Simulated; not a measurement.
Nudged elastic band run: CH2O3Si

Input:

```yaml
crystal:
  periodic: [false, false, false]
  atoms:
    - { symbol: O, position_ang: [-1.434956, -1.408658, 0.752514] }
    - { symbol: Si, position_ang: [-0.209708, -1.68924, -0.358211] }
    - { symbol: C, position_ang: [0.359839, 0.260102, -0.218122] }
    - { symbol: O, position_ang: [-0.240741, 1.022078, 0.523151] }
    - { symbol: O, position_ang: [1.405788, 0.663808, -0.963058] }
    - { symbol: H, position_ang: [-1.422837, -0.464909, 1.040287] }
    - { symbol: H, position_ang: [1.542624, 1.61682, -0.77655] }
basis:
  gaussian: { orbitals: cc-pVDZ }
hamiltonian:
  xc: b3lyp
  dispersion: d4
neb:
  order_check: false
  images: 5
  f_tol: 0.03
  max_iterations: 60
  initial_path: idpp
  final_atoms:
    - { symbol: O, position_ang: [-1.32794913, -1.46000294, 0.64551772] }
    - { symbol: Si, position_ang: [-0.04649418, -1.47422046, -0.42578734] }
    - { symbol: C, position_ang: [0.27094673, 0.51918039, -0.06172571] }
    - { symbol: O, position_ang: [-0.470128, 1.0706613, 0.73003666] }
    - { symbol: O, position_ang: [1.25281701, 1.23829395, -0.65433508] }
    - { symbol: H, position_ang: [-1.42629609, -0.54660235, 1.0181844] }
    - { symbol: H, position_ang: [1.74711268, 0.6526911, -1.25187965] }
```

Run as:

```bash
$ dft run input.yaml --threads 1 --pin off --max-ram 2048MiB --backend cpu --events-out ev --progress --plain --runs-dir out
```

Output, in part (warnings, iteration lines, the closing report on the highest movable image, with atoms numbered from 0):

```
NEB end point (image 0): max|allowed force component| = 1.299e-2 eV/Å (the criterion of neb.relax_end_points is 1.000e-2)
NEB end point (image 6): max|allowed force component| = 7.045e-3 eV/Å (the criterion of neb.relax_end_points is 1.000e-2)
NEB iter   1: max|band force component| = 1.946e0 eV/Å  barrier→ = 0.8251 eV  barrier← = 0.6217 eV  Δτ_max = 0.2000 Å  (205 SCF iters)
NEB iter   2: max|band force component| = 7.332e-1 eV/Å  barrier→ = 0.7712 eV  barrier← = 0.5678 eV  Δτ_max = 0.1622 Å  (179 SCF iters)
NEB iter   3: max|band force component| = 7.187e-1 eV/Å  barrier→ = 0.6965 eV  barrier← = 0.4931 eV  Δτ_max = 0.0475 Å  (170 SCF iters)
NEB iter   4: max|band force component| = 3.521e-1 eV/Å  barrier→ = 0.6641 eV  barrier← = 0.4607 eV  CI = image 3  Δτ_max = 0.0324 Å  (160 SCF iters)
NEB iter   5: max|band force component| = 2.038e-1 eV/Å  barrier→ = 0.6516 eV  barrier← = 0.4482 eV  CI = image 3  Δτ_max = 0.0337 Å  (162 SCF iters)
NEB iter   6: max|band force component| = 1.244e-1 eV/Å  barrier→ = 0.6467 eV  barrier← = 0.4432 eV  CI = image 3  Δτ_max = 0.0232 Å  (161 SCF iters)
NEB iter   7: max|band force component| = 1.012e-1 eV/Å  barrier→ = 0.6446 eV  barrier← = 0.4412 eV  CI = image 3  Δτ_max = 0.0132 Å  (160 SCF iters)
NEB iter   8: max|band force component| = 3.322e-2 eV/Å  barrier→ = 0.6441 eV  barrier← = 0.4406 eV  CI = image 3  Δτ_max = 0.0056 Å  (164 SCF iters)
NEB iter   9: max|band force component| = 1.833e-2 eV/Å  barrier→ = 0.6441 eV  barrier← = 0.4406 eV  CI = image 3  Δτ_max = 0.0000 Å  (279 SCF iters)
Total energy: -15088.74809159 eV, -554.5012648451 hartree
Atom 0 at    -1.117129    -1.565225     0.943121 Å, force     0.005605     0.008100     0.010846 eV/Å
Atom 1 at     0.124512    -1.611561    -0.184040 Å, force     0.001356    -0.004612    -0.010124 eV/Å
Atom 2 at     0.157324     0.428990    -0.283930 Å, force     0.011499     0.002745     0.004319 eV/Å
Atom 3 at    -0.609573     1.067516     0.402739 Å, force    -0.003137     0.001670     0.002604 eV/Å
Atom 4 at     0.971764     1.060786    -1.207621 Å, force    -0.008127    -0.004986     0.000643 eV/Å
Atom 5 at    -1.365007    -0.632989     1.142738 Å, force    -0.007397    -0.002295    -0.009553 eV/Å
Atom 6 at     1.838119     1.252483    -0.812995 Å, force     0.000201    -0.000621     0.001265 eV/Å
Dipole moment:     0.432287     0.043601     0.006698 e Å
```

The run converged. A vibrational analysis at the climbing image gives one clearly imaginary mode, 653i cm⁻¹: a first-order saddle point.

Final band (atoms are numbered from 1 in the order of the input):

```csv
image,path coordinate (Å),energy (eV),dihedral Si2–C3–O5–H7 (°)
0,0.00,0.00,180
1,0.36,0.09,-156
2,0.72,0.42,-123
3,1.08,0.64,-91
4,1.41,0.50,-62
5,1.73,0.28,-28
6,2.06,0.20,0
```

Time of the run: 3.4 min on 1 thread of Intel(R) Xeon(R) Processor @ 2.70GHz, with other jobs on the host, peak memory 0.17 GiB.
